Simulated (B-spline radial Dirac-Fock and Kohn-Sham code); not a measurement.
Photoemission from Bk⁴⁺ at 9560 eV, detector at θ = 30°, φ = 0°

System: the Bk⁴⁺ ion, 1s2 2s2 2p6 3s2 3p6 3d10 4s2 4p6 4d10 4f14 5s2 5p6 5d10 5f7 6s2 6p6. These are calculated numbers from a radial finite-basis atomic code; the model is Dirac-Hartree-Slater photoionisation with a Latter tail; cross sections with all multipoles, angular parameters from the dipole term and its interference with E2. Thresholds are orbital energies of the model. For linearly polarised light dσ/dΩ = σ/(4π) [1 + β P₂(cos θ) + (δ + γ cos²θ) sin θ cos φ], with θ from the polarisation vector and φ the angle between the beam and the projection of the electron momentum on the plane normal to the polarisation. The dipole factor is 1 + βP₂ and the non-dipole term is the rest of the bracket. Open shells are filled statistically over j.

| subshell | threshold (eV) | σ (kb) | β | γ | δ | dipole factor | non-dipole term | dσ/dΩ (kb/sr) |
| --- | --- | --- | --- | --- | --- | --- | --- | --- |
| 3s | 6568.8 | 5.77 | 1.72 | 0.88 | -0.006 | 2.074 | +0.326 | 1.10 |
| 3p1/2 | 6194.9 | 8.82 | 1.51 | 0.12 | 0.001 | 1.942 | +0.044 | 1.39 |
| 3p3/2 | 5013.3 | 18.3 | 1.59 | -0.09 | 0.024 | 1.996 | -0.020 | 2.88 |
| 3d3/2 | 4411.7 | 16.5 | 1.30 | 0.51 | 0.133 | 1.813 | +0.257 | 2.72 |
| 3d5/2 | 4178.4 | 20.9 | 1.25 | 0.69 | 0.126 | 1.782 | +0.323 | 3.50 |
| 4s | 1774.0 | 1.92 | 1.77 | 0.11 | -0.009 | 2.105 | +0.038 | 0.328 |
| 4p1/2 | 1599.4 | 2.56 | 1.68 | 0.06 | -0.012 | 2.048 | +0.016 | 0.421 |
| 4p3/2 | 1281.2 | 4.83 | 1.75 | 0.10 | 0.026 | 2.092 | +0.050 | 0.823 |
| 4d3/2 | 1000.8 | 3.53 | 1.42 | 0.90 | 0.109 | 1.888 | +0.393 | 0.642 |
| 4d5/2 | 943.0 | 4.48 | 1.27 | 1.01 | 0.115 | 1.797 | +0.435 | 0.795 |
| 4f5/2 | 572.3 | 0.803 | 0.90 | 1.52 | 0.336 | 1.560 | +0.737 | 0.147 |
| 4f7/2 | 556.4 | 0.959 | 0.85 | 1.53 | 0.348 | 1.532 | +0.747 | 0.174 |
| 5s | 445.4 | 0.544 | 1.78 | 0.01 | -0.009 | 2.110 | +0.001 | 0.0914 |
| 5p1/2 | 373.8 | 0.670 | 1.70 | 0.10 | -0.013 | 2.061 | +0.031 | 0.112 |
| 5p3/2 | 292.7 | 1.22 | 1.77 | 0.16 | 0.026 | 2.107 | +0.073 | 0.211 |
| 5d3/2 | 186.2 | 0.741 | 1.44 | 0.97 | 0.103 | 1.898 | +0.417 | 0.137 |
| 5d5/2 | 173.9 | 0.929 | 1.27 | 1.06 | 0.112 | 1.795 | +0.454 | 0.166 |
| 5f5/2 | 56.72 | 0.0533 | 0.89 | 1.52 | 0.330 | 1.554 | +0.736 | 0.00972 |
| 5f7/2 | 54.85 | 0.0626 | 0.84 | 1.53 | 0.342 | 1.525 | +0.745 | 0.0113 |
| 6s | 104.2 | 0.119 | 1.78 | -0.01 | -0.009 | 2.112 | -0.007 | 0.0200 |
| 6p1/2 | 81.60 | 0.128 | 1.70 | 0.11 | -0.013 | 2.064 | +0.036 | 0.0214 |
| 6p3/2 | 66.65 | 0.216 | 1.78 | 0.18 | 0.026 | 2.110 | +0.079 | 0.0377 |
